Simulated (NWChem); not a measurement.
Two isomers of C2H4FNOSi, each optimised at PBE0/def2-SVP with NWChem. Flexible species stand in one conformer each, which need not be the lowest. 

A: O([SiH2]CF)C#N
B: C1(=N[Si@H](F)O1)C

**Question.** Which is lower in energy, by how much, and how do their other properties compare?

**Answer.** B is lower by 65.4 kcal/mol in electronic energy; with zero-point energies, B − A = -62.7 kcal/mol.
|  | A | B |
|---|---|---|
| highest occupied level (eV) | -8.56 | -7.87 |
| orbital gap (eV) | 8.19 | 7.49 |
| dipole (D) | 4.86 | 1.72 |
| highest harmonic frequency (cm⁻¹) | 3102 | 3218 |
| zero-point energy (kcal/mol) | 38.0 | 40.7 |
